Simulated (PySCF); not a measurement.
## Static response to an electric field

Compound: CH4BBrS.
Geometry (PBE0-D3(BJ)/def2-SVP, Å), atoms numbered from 1 in this order:
```xyz
8
CH4BBrS angstrom
C     -0.863    0.747    0.660
S      0.193   -0.300   -0.378
B      1.789   -0.280    0.377
Br     2.212    0.686    1.972
H     -1.858    0.755    0.197
H     -0.932    0.338    1.677
H     -0.468    1.770    0.705
H      2.652   -0.922   -0.159
```

Level: B3LYP/def2-SVPD (PySCF), static field, nuclei fixed, core orbitals frozen in the response. The polarisability tensor in these axes (au):

```
x   81.04 -1.65 10.37
y   -1.65 59.98  9.38
z   10.37  9.38 71.33
```

Give the principal values, the mean and the anisotropy Δα = √{½[(α1 − α2)² + (α2 − α3)² + (α1 − α3)²]}.

Principal values 53.00, 71.18 and 88.16 au; mean 70.78 au = 10.49 Å³ = 11.67 × 10⁻⁴⁰ C²·m²/J; Δα = 30.46 au (43 % of the mean).

What is the dipole moment, and where does it point?

(-1.53, 0.59, 0.15) D, 1.65 D in size, pointing from the negative to the positive side. Measured along this direction, the outermost atoms are H8 at the negative end and H5 at the positive end.

Form Σ f/ω² (atomic units) for the 10 lowest TDDFT singlets, given as eV and f, and set it beside the mean polarisability, which is this sum over all singlets: 5.25, 0.0000; 5.61, 0.1840; 6.18, 0.0006; 6.37, 0.0010; 6.71, 0.0368; 6.89, 0.0447; 7.06, 0.0147; 7.36, 0.0034; 7.55, 0.0215; 7.62, 0.0366.

They add up to 6.67 au, 9.4 % of the 70.78 au; the largest single term is 4.33 au, from the state at 5.61 eV. Terms in order: 0.00, 4.33, 0.01, 0.02, 0.61, 0.70, 0.22, 0.05, 0.28, 0.47 au. Higher excitations give the rest. The strengths listed sum to 0.343.

How large is μ²/3kT at 273 K beside α?

In Gaussian units μ²/3kT = 24.05 Å³ against 10.49 Å³, a ratio of 2.29; the Debye molar polarisation (4π/3)N_A(α + μ²/3kT) is 87.1 cm³/mol, leaving out the vibrational part.

Refractivity n − 1 of an ideal gas of it at 400 K and 1 atm, from the electronic α?

N = p/kT = 1.8347 × 10¹⁹ cm⁻³, so n − 1 = 2π × N × 10.49 × 10⁻²⁴ cm³ = 1209 × 10⁻⁶ at long wavelengths.

Traceless (Buckingham) quadrupole moment about the centre of nuclear charge: eigenvalues?

-3.86, -1.00, 4.86 D·Å. The values depend on the origin, since the dipole doesn't vanish. The electronic extent ⟨r²⟩ about the same centre is 755 bohr², a root-mean-square distance of 1.79 Å for the 66 electrons.

Give the principal axes and the span of the nuclei along them.

Largest value along (0.80, 0.14, 0.58), where the nuclei span 4.29 Å; middle along (-0.54, 0.59, 0.61), 3.78 Å; least along (0.25, 0.80, -0.55), 1.79 Å. The response follows the extents in order.

One conformer (not necessarily the lowest) at the PBE0-D3(BJ)/def2-SVP geometry, without solvent, vibrations or thermal averaging. The calculation is non-relativistic, for bromine too.

The TDDFT B3LYP/def2-SVPD run behind this (8 atoms in its input) needed 53 s (wall time) on one thread (processor not recorded).
